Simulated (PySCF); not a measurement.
Bonds: W1-P2 2.678 Å, W1-C5 1.994 Å, W1-C7 2.050 Å, W1-C9 2.049 Å, W1-C11 2.051 Å, W1-C13 2.050 Å, C5-O6 1.163 Å, C7-O8 1.154 Å, C9-O10 1.154 Å, C11-O12 1.153 Å, C13-O14 1.153 Å. P2 carries H3, H4.

Total charge -1.

Geometry: PBE0-D3(BJ)/def2-SVP; GIAO shifts from PySCF 2.14.0 with density-fitted response routines, gas phase, scalar relativity only through the core potential, averaged over equivalent atoms.

At PBE0/pcSseg-1 (def2-TZVP on W) (244 basis functions, 47 s wall time on 1 thread of an AMD EPYC 9R45 96-Core, shared host):
```json
{"atoms": "P2", "δ (ppm)": "-292.6"}
{"atoms": "H3/H4", "δ (ppm)": "0.25"}
{"atoms": "C5", "δ (ppm)": "228.3"}
{"atoms": "C7/C9/C11/C13", "δ (ppm)": "228.1"}
{"atoms": "O8/O10/O12/O14", "δ (ppm)": "412.9"}
{"atoms": "O6", "δ (ppm)": "402.7"}
```

δ = σ(ref) − σ, references computed at the same level: ³¹P (σref 310.13) vs H3PO4; TMS for ¹H (σref 31.27) and ¹³C (σref 184.41); H2O for ¹⁷O (σref 334.56).

Q: What do these become at B3LYP/pcSseg-1 (def2-TZVP on W)?

A: 
```csv
atoms,δ at B3LYP/pcSseg-1 (def2-TZVP on W),change
P2,-271.0,+21.6
H3/H4,0.18,-0.07
C5,229.4,+1.1
C7/C9/C11/C13,228.7,+0.6
O8/O10/O12/O14,414.4,+1.5
O6,405.9,+3.2
```

Scale: ³¹P (297.42 ppm) vs H3PO4; ¹H (31.38 ppm) and ¹³C (179.24 ppm) vs TMS; ¹⁷O (334.04 ppm) against H2O (reference shieldings calculated alike).

The largest change is at P2 (phosphorus bonded to W, 2 H). Cost: 244 basis functions, 34 s wall time on 1 thread of an AMD EPYC 9R45 96-Core, shared host.

W is described by an effective core potential, so it has no shielding of its own here; spin–orbit effects on the atoms bonded to it, which can be large, are absent, and the values of these neighbours are rough. Unscaled 17O shifts of doubly bonded oxygen tend to come out too high, by tens of ppm or more. Experimental scales use liquid or dissolved standards, which lie at an offset from isolated H2O (liquid H2O: subtract about 36 ppm) and H3PO4.
